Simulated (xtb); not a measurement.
xtb input:

```bash
xtb mol.xyz --gfn 2 --ohess tight --chrg -1 --uhf 0
```
mol.xyz:
```
5

B     -0.37180063     0.17785597    -0.46162525
H     -1.08394820    -0.28005433    -1.34859561
O     -0.24256111     1.41459978    -0.44069371
Se     0.49376883    -1.13114184     0.71545385
H      1.17863484    -0.13448077     1.54338869
```

Q: Which total energy does the run end on?

A: -9.80431 Eh (GFN2-xTB). The B–Se bond breaks during the optimisation, so this is the energy of a loose complex of HBO and SeH⁻ (OBH···SeH⁻), not of the bonded starting structure.

It need not be the lowest isomer of its formula. Whether it binds its extra electron was not tested at this geometry.
